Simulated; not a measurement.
A set of 12 reactions (redistribution), with CCSD(T)/CBS values in kJ/mol:

| reaction | ΔE |
| --- | --- |
| `C[Si](O)(F)[SiH3]` + `[F][SnH2][SH]` → `C[Si](O)([SiH3])S` + `[F][SnH2][F]` | 86.5 |
| `C[O][GeH]([F])[O]C` + `CN[Si](F)(F)F` → `C[NH][GeH]([F])[O]C` + `CO[Si](F)(F)F` | -18.5 |
| `C[CH2][AlH][OH]` + `C[B](N)[GaH2]` → `C[CH2][Al]([NH2])[OH]` + `C[BH][GaH2]` | 40.3 |
| `C[Se]BCl` + `C[O][In]([CH3])[Cl]` → `ClB[SeH]` + `CC[O][In]([CH3])[Cl]` | -16.7 |
| `[F][GeH2][SiH3]` + `C[SiH2][AlH][OH]` → `C[SiH2][GeH2][F]` + `[OH][AlH][SiH3]` | -6.8 |
| `F[SiH2][GeH3]` + `S[SiH]1C[SiH2]1` → `F[SiH2][SiH]1C[SiH2]1` + `[SH][GeH3]` | 17.1 |
| `OPN[SiH3]` + `[NH2][MgH]` → `[SiH3]NP` + `[NH2][Mg][OH]` | -94.6 |
| `[OH][Al]([Br])[O][SiH3]` + `C[SiH](N)O` → `[OH][Al]([OH])[Br]` + `C[SiH](N)O[SiH3]` | 1.0 |
| `N[SiH2]O[SiH2]N` + `N[Si@H](Cl)O[Si@@H](N)O` → `N[SiH2]O[SiH](N)Cl` + `N[SiH2]O[SiH](N)O` | -4.7 |
| `C[C](F)(Cl)[SnH3]` + `[SiH3][S][GeH3]` → `[SiH3][S][SnH3]` + `C[C](F)(Cl)[GeH3]` | -25.7 |
| `CB1O[SiH2]1` + `[F][Ge]([F])([F])[Cl]` → `ClB1O[SiH2]1` + `[CH3][Ge]([F])([F])[F]` | -30.4 |
| `OBCl` + `B[SiH](N)Cl` → `BBO` + `N[SiH](Cl)Cl` | -7.9 |

Calculated with an electronic-structure code (gas phase, PBE0-D4/def2-TZVP geometries, no zero-point term in ΔE). CBS: MP2 limit from def2 TZ/QZ plus the TZ coupled-cluster correction, frozen cores. This one scheme is used for every species. Functionals use def2-TZVPP. B3LYP here is the variant with VWN-RPA as its local correlation; programs differ in this. Elements past krypton have def2 core potentials. For Br, Ga, Ge, In, Mg, Se, Sn outer-core shells are correlated without core-valence functions, which leaves a few kJ/mol of doubt a bond. Scalar relativity is left out up to krypton. One conformer a species, not always the lowest. Close contacts that the SMILES don't draw, and that count in the energies: Cl···B 2.18 Å in `B[SiH](N)Cl`.

(1) Give the mean, mean absolute and largest difference (level minus CCSD(T)/CBS, kJ/mol) for: PBE-D4, B3LYP-D4, B2PLYP, r2SCAN, B3LYP, HF/def2-TZVPP, SCS-MP2/def2-TZVPP, CCSD(T)/def2-TZVPP, HF/def2-QZVPP, MP2/def2-QZVPP, SCS-MP2/def2-QZVPP, HF/CBS(def2), MP2/CBS(def2), CCSD/CBS(def2). (An estimate is asked.)

The largest T1 diagnostic in the set is 0.015, for `CB1O[SiH2]1` (customary mark 0.02).

CCSD(T)/CBS is a level of theory with its own doubt, and the functionals carry their triple-zeta basis error, so these figures describe this set and don't rank the functionals.

Answers

(1) The program gave:
```csv
level,mean,mean absolute,largest
PBE-D4,4.1,7.9,28.5
B3LYP-D4,1.7,2.8,7.9
B2PLYP,2.0,2.3,4.2
r2SCAN,2.2,3.4,14.5
B3LYP,2.9,3.1,8.2
HF/def2-TZVPP,-0.4,9.1,-43.2
SCS-MP2/def2-TZVPP,0.8,1.6,3.3
CCSD(T)/def2-TZVPP,1.6,2.5,5.3
HF/def2-QZVPP,-0.6,9.5,-44.7
MP2/def2-QZVPP,0.0,1.5,-5.9
SCS-MP2/def2-QZVPP,-0.2,1.7,-6.1
HF/CBS(def2),-0.6,9.5,-44.9
MP2/CBS(def2),-0.6,1.8,-7.8
CCSD/CBS(def2),-0.7,2.2,-9.3
```

Wall times of runs on species here (5 to 14 atoms): PBE-D4/def2-TZVPP single point (48 runs), 0.6 to 9.5 s each on 2 to 4 threads, plus one NVIDIA H100 GPU for 7 of the runs; PBE0-D4/def2-TZVPP single point (48 runs), 0.6 to 9.5 s each on 2 to 4 threads, plus one NVIDIA H100 GPU for 7 of the runs; MP2/def2-QZVPP single point (44 runs), 2.5 to 43 s each on 2 to 4 threads, plus one NVIDIA H100 GPU for 10 of the runs; PBE0-D4/def2-TZVP relaxation (48 runs), 4.9 s to 2.4 min each on 2 to 4 threads, plus one NVIDIA H100 GPU for 10 of the runs; CCSD(T)/def2-TZVPP single point (48 runs), 2.2 s to 6.2 min each on 2 to 4 threads, plus one NVIDIA H100 GPU for 14 of the runs; PBE0-D4/def2-TZVP vibrational analysis (35 runs), 9.5 s to 5.3 min each on 2 to 4 threads. They ran on various AMD EPYC, Arm Neoverse and Intel Xeon processors (where recorded). Some hosts and some GPUs were shared, and the program was a development build.
